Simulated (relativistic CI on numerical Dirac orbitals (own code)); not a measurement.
## What each ingredient does to the levels of Es⁹⁸⁺

Base calculation: Dirac-Coulomb-Breit CI, orbitals from a KLI potential per configuration, model QED (radiative potential, 1s self-energy scaled to tabulated hydrogen-like ionisation energies).

Configurations in the expansion: 1s, 2s, 2p, 3s, 3p, 3d, 4s, 4p, 4d, 4f, 5s, 5p, 5d, 5f, 5g, 6s, 6p, 6d. Levels of other configurations are missing.

Variants: (1) QED terms removed; (2) non-relativistic limit. Shifts of the energy above 1s ²S1/2, in eV, for the lowest level and the first level of each name with at least 55 % of one term (blank where a level changes its place among those of its configuration and J or its character, or is not in the variant):

```csv
Level,Base,Δ(1),Δ(2)
1s ²S1/2,0,0,0
2p ²P°1/2,115888,+327,-15897
2s ²S1/2,116010,+275,-16016
2p ²P°3/2,122441,+329,-22450
3p ²P°1/2,139466,+340,-20954
3s ²S1/2,139502,+325,-20990
3d ²D3/2,141417,+344,-22906
3p ²P°3/2,141422,+340,-22910
3d ²D5/2,141891,+344,-23379
4p ²P°1/2,147418,+343,-22424
4s ²S1/2,147432,+336,-22438
4d ²D3/2,148228,+344,-23234
4p ²P°3/2,148230,+343,-23236
4f ²F°5/2,148429,+345,-23436
```

Timing: 3 timed runs behind this took 0.23 to 1.5 s of wall time each, on one thread (processor not recorded).
